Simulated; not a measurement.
Isoelectronic series with 5 electrons, each ion in its NIST ground configuration. All-electron calculation, scalar-relativistic Kohn-Sham, PBEsol, spin-polarised, spherical densities, finite nucleus; open shells are filled with parallel spins first (spin-orbit coupling, left out, can overturn this in heavy ions); Fermi nuclear charge, rms radius of each element as measured or else 0.836 A^(1/3) + 0.57 fm. Program: a radial shooting solver on a logarithmic mesh with Libxc functionals. Total energies (hartree) and mean radii <r> (bohr) (* marks an orbital that is empty in some or all of the ions):

ion     configuration  E (hartree)  2p down*    2p up  2s down    2s up
B        [He] 2s2 2p1    -24.47978     2.379    2.253    1.979    1.945
Al8+     [He] 2s2 2p1   -203.80837    0.4770   0.4726   0.5382   0.5345
Sc16+    [He] 2s2 2p1   -561.54331    0.2690   0.2676   0.3113   0.3100
Cu24+    [He] 2s2 2p1  -1101.51557    0.1870   0.1863   0.2179   0.2173
Rb32+    [He] 2s2 2p1  -1829.73979    0.1429   0.1425   0.1667   0.1663
Rh40+    [He] 2s2 2p1  -2754.71448    0.1152   0.1150   0.1341   0.1339
I48+     [He] 2s2 2p1  -3887.93319   0.09621  0.09603   0.1114   0.1113
Pm56+    [He] 2s2 2p1   -5244.6521   0.08229  0.08216  0.09462  0.09450
Tm64+    [He] 2s2 2p1   -6844.9948   0.07162  0.07152  0.08154  0.08146
Ir72+    [He] 2s2 2p1   -8715.7749   0.06316  0.06308  0.07099  0.07093
At80+    [He] 2s2 2p1  -10893.0966   0.05626  0.05620  0.06221  0.06216
Np88+    [He] 2s2 2p1  -13426.2079   0.05051  0.05047  0.05471  0.05468
Md96+    [He] 2s2 2p1  -16385.1767   0.04564  0.04560  0.04815  0.04812
Mt104+   [He] 2s2 2p1  -19871.4712   0.04144  0.04141  0.04226  0.04224

Run times: 14 timed runs behind this took 0.06 to 0.07 s of wall time each (median 0.07 s), on one thread (processor not recorded).
